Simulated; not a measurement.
The same molecule with X = Al, Ga, In. PBE0-D4/def2-TZVP geometries, multiplicity 1.

Elements past krypton have def2 core potentials. Scalar relativity is left out up to krypton.

| X | molecule | mean X–C bond length / Å | mean X–Cl bond length / Å | mean X–I bond length / Å | LUMO energy (B3LYP/def2-TZVPP) / eV | HOMO–LUMO gap (ωB97M-V/def2-TZVPP) / eV | HOMO energy (PBE/def2-TZVPP) / eV |
| --- | --- | --- | --- | --- | --- | --- | --- |
| Al | `[CH3][Al]([Cl])[I]` | 1.932 | 2.093 | 2.465 | -1.37 | 10.41 | -6.67 |
| In | `[CH3][In]([Cl])[I]` | 2.131 | 2.331 | 2.651 | -2.07 | 9.69 | -6.51 |

(1) Give the row for X = Ga, `[CH3][Ga]([Cl])[I]`. (Best estimate.)

Answers

(1) The calculation gave: 
```csv
X,molecule,mean X–C bond length / Å,mean X–Cl bond length / Å,mean X–I bond length / Å,LUMO energy (B3LYP/def2-TZVPP) / eV,HOMO–LUMO gap (ωB97M-V/def2-TZVPP) / eV,HOMO energy (PBE/def2-TZVPP) / eV
Ga,`[CH3][Ga]([Cl])[I]`,1.948,2.143,2.481,-1.65,10.16,-6.58
```

From Al to In the mean X–C bond length rises at each step, by 0.199 Å in all; the mean X–Cl bond length rises at each step, by 0.238 Å in all; the mean X–I bond length rises at each step, by 0.186 Å in all; the LUMO energy (B3LYP/def2-TZVPP) falls at each step, by 0.70 eV in all; the HOMO–LUMO gap (ωB97M-V/def2-TZVPP) falls at each step, by 0.72 eV in all; the HOMO energy (PBE/def2-TZVPP) rises at each step, by 0.16 eV in all. Bonds lengthen as the atom grows down the group.

B3LYP here is the variant with VWN-RPA as its local correlation; programs differ in this.

Spin–orbit coupling is left out; it splits and shifts lone-pair levels of the heavy atoms by tenths of an eV.

Positive LUMOs are unbound, so they and the gaps depend on the basis.

Wall times of runs on species here (7 atoms): PBE0-D4/def2-TZVPP single point (3 runs), 3 to 11 s each; B97M-V/def2-TZVPP single point (3 runs), 8 to 23 s each; wB97M-V/def2-TZVPP single point (3 runs), 13 to 26 s each; PBE0-D4/def2-TZVP relaxation (3 runs), 23 to 43 s each; PBE0-D4/def2-TZVP vibrational analysis (3 runs), 1.9 to 4.1 min each. They ran on 2 to 4 threads of Arm Neoverse V1 (where recorded). Some hosts were shared, so the times are rough. The program was a development build.
